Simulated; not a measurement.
Calculated with an electronic-structure code (gas phase, PBE0-D4/def2-TZVP geometries, no zero-point term in ΔE). CCSD(T)/CBS adds triple-zeta CCSD(T) − MP2 to the extrapolated MP2 energy (def2 sets, frozen cores). This one scheme is used for every species. DFT in def2-TZVPP. B3LYP here is the variant with VWN-RPA as its local correlation; programs differ in this. One conformer a species, not always the lowest.

Reaction (cleavage of the Si–Si bond): `C=C[SiH2][Si](O)(O)F` + `F[SiH](F)S` → `C=C[SiH2]S[SiH](F)F` + `O[SiH](O)F`

`C=C[SiH2][Si](O)(O)F`:

Cartesian coordinates in Å:
```
C 0.055 1.333 -1.751
C 0.447 0.071 -1.905
Si 0.686 -1.132 -0.503
Si -0.193 -0.309 1.499
O -1.823 -0.149 1.527
O 0.430 1.167 1.794
F 0.196 -1.333 2.669
H -0.066 2.001 -2.600
H -0.154 1.758 -0.774
H 0.647 -0.284 -2.915
H -0.022 -2.410 -0.807
H 2.126 -1.471 -0.327
H -2.355 -0.942 1.609
H 0.024 1.699 2.483
```

`F[SiH](F)S`:

```xyz
6

F    -0.997   -0.516   -1.278
Si    0.199   -0.397   -0.244
F     1.308    0.459   -0.986
S    -0.421    0.534    1.539
H     0.726   -1.734    0.062
H    -0.815    1.655    0.907
```

`C=C[SiH2]S[SiH](F)F`:

Z-matrix (Å, degrees):
```
Si
C 1 1.848
S 1 2.163 2 111.6
H 1 1.484 2 112.8 3 114.7
H 1 1.483 2 109.3 3 -121.9
C 2 1.331 1 121.5 3 116.5
H 2 1.088 1 119.4 3 -62.3
Si 3 2.098 1 99.8 2 -48.4
H 6 1.086 2 122.1 1 -179.4
H 6 1.086 2 121.7 1 0.1
F 8 1.588 3 111.2 1 -40.2
F 8 1.586 3 112.1 1 78.1
H 8 1.471 3 110.2 1 -161.5
```

`O[SiH](O)F`:

```xyz
7

O     0.993   -0.817   -0.442
Si    0.031    0.347    0.171
O    -1.330    0.409   -0.703
F    -0.263   -0.018    1.696
H     1.667   -1.199    0.122
H     0.624    1.690    0.159
H    -1.721   -0.412   -1.005
```

Problem. Is it downhill or uphill in electronic energy at CCSD(T)/CBS, and by how much? (An estimate is asked.)

Solution. The program gave: Downhill: ΔE = -20.5 kcal/mol.

Problem. What do these levels give: PBE-D4, r2SCAN-D4, B3LYP-D4, ωB97M-V, B2PLYP, r2SCAN, PBE0, B3LYP, SCS-MP2/def2-TZVPP, CCSD(T)/def2-TZVPP, SCS-MP2/def2-QZVPP, MP2/CBS(def2)? (Estimate.)

Solution. The calculation gave: PBE-D4 -16.9, r2SCAN-D4 -19.8, B3LYP-D4 -19.2, ωB97M-V -20.7, B2PLYP -19.9, r2SCAN -19.6, PBE0 -17.9, B3LYP -18.1, SCS-MP2/def2-TZVPP -22.0, CCSD(T)/def2-TZVPP -19.7, SCS-MP2/def2-QZVPP -22.5, MP2/CBS(def2) -23.5 kcal/mol.

Largest T1 diagnostic among the species: 0.013.

From PBE to PBE0 (25 % exact exchange), in def2-TZVPP and without D4, ΔE moves by −1.7 kcal/mol. The D4 term adds −1.1 kcal/mol with B3LYP and −0.6 kcal/mol with PBE0; it sums over pairs of atoms, weighted by their polarisabilities, and B3LYP, whose exchange is more repulsive, gets the larger term.

Wall times of runs on species here (6 to 14 atoms): PBE-D4/def2-TZVPP single point (4 runs), 1.6 to 6.5 s each on 2 threads, plus one NVIDIA H100 GPU for 2 of the runs; B3LYP-D4/def2-TZVPP single point (4 runs), 2.3 to 6.5 s each on 2 threads, plus one NVIDIA H100 GPU for 2 of the runs; B97M-V/def2-TZVPP single point (2 runs), 4.4 to 6 s each on 2 threads; wB97M-V/def2-TZVPP single point (4 runs), 3.7 to 9.5 s each on 2 threads, plus one NVIDIA H100 GPU for 2 of the runs; CCSD(T)/def2-TZVPP single point (4 runs), 2.9 to 34 s each on 2 threads, plus one NVIDIA H100 GPU for 3 of the runs; PBE0-D4/def2-TZVP vibrational analysis (2 runs), 54 to 78 s each on 2 threads. The processor was AMD EPYC 7R13 (where recorded). Some hosts and some GPUs were shared, so the times are rough. The program was a development build.
